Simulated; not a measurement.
`C[SiH](S)[GaH2]` + NH₃ → `C[SiH](N)[GaH2]` + H₂S at 298.15 K and 1 bar (ligand exchange at the Si–S bond).

Gas-phase electronic energies from the program, PBE0-D4/def2-TZVP geometries. CBS: MP2 limit from def2 TZ/QZ plus the TZ coupled-cluster correction, frozen cores. This one scheme is used for every species. For Ga outer-core shells are correlated without core-valence functions, which leaves a few kJ/mol of doubt a bond. Scalar relativity is left out up to krypton. Each species was taken in one conformer, which may not be the lowest. Close contacts that the SMILES don't draw, and that count in the energies: Ga···S 2.78 Å in `C[SiH](S)[GaH2]`.

```csv
species,CCSD(T)/CBS energy (Eh),H − E (kJ/mol),S (J/(mol·K))
`C[SiH](S)[GaH2]`,-2653.08267,206.0,375.3
NH₃,-56.50880,100.5,192.4
`C[SiH](N)[GaH2]`,-2310.60928,247.5,375.4
H₂S,-398.97279,49.9,205.7
```

H − E and S are ideal-gas, rigid-rotor, harmonic terms from PBE0-D4/def2-TZVP, for one conformer and one mirror image of each species. 1 Eh = 2625.50 kJ/mol, R = 8.31446 J/(mol·K).

Question: By hand: ΔE, ΔH, ΔS and ΔG.

Answer: ΔE = (-2310.60928) + (-398.97279) − (-2653.08267) − (-56.50880) = 0.00940 Eh = 24.7 kJ/mol. Δ(H − E) = 247.5 + 49.9 − 206.0 − 100.5 = -9.1, so ΔH = 15.6 kJ/mol. ΔS = 375.4 + 205.7 − 375.3 − 192.4 = 13.4 J/(mol·K). ΔG = 15.6 − 298.15 × (13.4)/1000 = 11.6 kJ/mol.

Question: By hand: the equilibrium constant, and the temperature at which ΔG would vanish if ΔH and ΔS stayed fixed.

Answer: log₁₀ K = −ΔG/(RT ln 10) = -2.0. ΔG = 0 at ΔH/ΔS = 1164 K, though so small a ΔS makes that figure unsure.

The number of gas molecules stays the same, so ΔS is small and ΔH decides. A doubt of 5 kJ/mol in ΔE shifts log₁₀ K by 0.9 here. Other conformers and mirror images would add mixing entropy, several J/(mol·K) or more a flexible species. These are equilibria of isolated gas molecules and say nothing of rates. Largest T1 diagnostic: 0.013 (customary marks: 0.02 for closed shells, 0.045 for open ones).

Wall times of runs on species here (3 to 12 atoms): PBE0-D4/def2-TZVP relaxation (4 runs), 0.6 s to 1.8 min each; PBE0-D4/def2-TZVP vibrational analysis (4 runs), 2.9 s to 2.8 min each. They ran on 2 to 4 threads of various AMD EPYC and Arm Neoverse processors (where recorded). Some hosts were shared, and the program was a development build.
